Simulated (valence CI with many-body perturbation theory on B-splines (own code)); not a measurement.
Which ion has this spectrum?

A relativistic CI+MBPT calculation for an atom or ion with 13 electrons gives these levels (eV):

```tsv
J	Parity	E	g
1/2	odd	0.0	0.61
1/2	even	327.6	1.98
3/2	odd	3027.9	1.30
3/2	even	3296.7	1.56
5/2	even	3328.9	1.30
3/2	even	3353.3	0.96
1/2	even	3380.7	1.30
3/2	even	3438.7	0.83
3/2	odd	3649.2	0.58
5/2	odd	3684.8	0.98
3/2	odd	3688.0	1.16
1/2	odd	3738.2	0.41
3/2	odd	3764.1	1.24
5/2	even	3959.6	1.17
```

The energies are calculated, and their last digits are not significant.

Task: Which is it?
A. Cn99+
B. Ds97+
C. Nh100+
D. Fl101+

Result: A. Cn99+, ground level (3s^2 3p1/2) J=1/2.

The run behind this took 93 s (wall time) on one thread of Intel Xeon Platinum 8259CL (Skylake/Cascade Lake). The host was shared, so the time is rough.
